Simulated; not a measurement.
Geometry optimisation, DFT PBE, scalar-relativistic, plane waves, PAW.

input.yaml

```yaml
crystal:
  lattice:
    - [6.68, 0.0, 0.0]
    - [-3.34, 5.78505, 0.0]
    - [0.0, 0.0, 16.15]
  atoms:
    - { symbol: Ta, position: [0.0, 0.0, 0.1594427] }
    - { symbol: S, position: [0.3333333, 0.1666667, 0.2569659] }
    - { symbol: S, position: [0.3333333, 0.1666667, 0.0619195] }
    - { symbol: Ta, position: [0.0, 0.5, 0.1594427] }
    - { symbol: S, position: [0.3333333, 0.6666667, 0.2569659] }
    - { symbol: S, position: [0.3333333, 0.6666667, 0.0619195] }
    - { symbol: Ta, position: [0.5, 0.0, 0.1594427] }
    - { symbol: S, position: [0.8333333, 0.1666667, 0.2569659] }
    - { symbol: S, position: [0.8333333, 0.1666667, 0.0619195] }
    - { symbol: Ta, position: [0.5, 0.5, 0.1594427] }
    - { symbol: S, position: [0.8333333, 0.6666667, 0.2569659] }
    - { symbol: S, position: [0.8333333, 0.6666667, 0.0619195] }
    - { symbol: K, position: [0.4991033, 0.5144454, 0.4160991] }
basis:
  ecutwfc: 420.0
kpoints:
  mp_grid: { grid: [3, 3, 1] }
hamiltonian:
  xc: pbe
scf:
  occupations: { method: gaussian, width: 0.1 }
  lower_state_search: "off"
relax:
  f_tol: 0.03
  max_steps: 60
  adjacent_minimum: "off"
```

Command:

```bash
$ dft run input.yaml --threads 2 --pin off --max-ram 5120MiB --backend cpu --events-out ev --progress --plain --runs-dir out
```

Question: Where does it end, and by what steps?

Answer: The run converged. Limits of this set-up: coarse k mesh, slab without dipole correction, odd electron count without spin. After 5 steps the energy has fallen by 0.181 eV; K13 moved furthest, 0.29 Å.

```json
{"step": "0", "energy less start (eV)": "0.0000", "largest force component (eV/Å)": "0.706", "accepted": "yes"}
{"step": "1", "energy less start (eV)": "-0.1024", "largest force component (eV/Å)": "0.387", "accepted": "yes"}
{"step": "2", "energy less start (eV)": "-0.1650", "largest force component (eV/Å)": "0.328", "accepted": "yes"}
{"step": "3", "energy less start (eV)": "-0.1763", "largest force component (eV/Å)": "0.183", "accepted": "yes"}
{"step": "4", "energy less start (eV)": "-0.1801", "largest force component (eV/Å)": "0.065", "accepted": "yes"}
{"step": "5", "energy less start (eV)": "-0.1810", "largest force component (eV/Å)": "0.016", "accepted": "yes"}
```

```xyz
13
Lattice="6.6800 0.0000 0.0000 -3.3400 5.7851 0.0000 0.0000 0.0000 16.1500" Properties=species:S:1:pos:R:3
Ta -0.059 0.039 2.592
S 1.666 0.950 4.146
S 1.665 0.951 1.061
Ta -1.676 2.830 2.590
S -0.021 3.872 4.140
S -0.019 3.872 1.065
Ta 3.393 0.042 2.591
S 5.007 0.969 4.220
S 5.007 0.969 0.997
Ta 1.670 2.894 2.576
S 3.354 3.873 4.143
S 3.351 3.873 1.062
K 1.659 2.911 6.436
```

Run time: 32 s on 2 threads of Intel(R) Xeon(R) CPU @ 2.80GHz (Skylake/Cascade Lake) (shared host), peak memory 0.95 GiB.
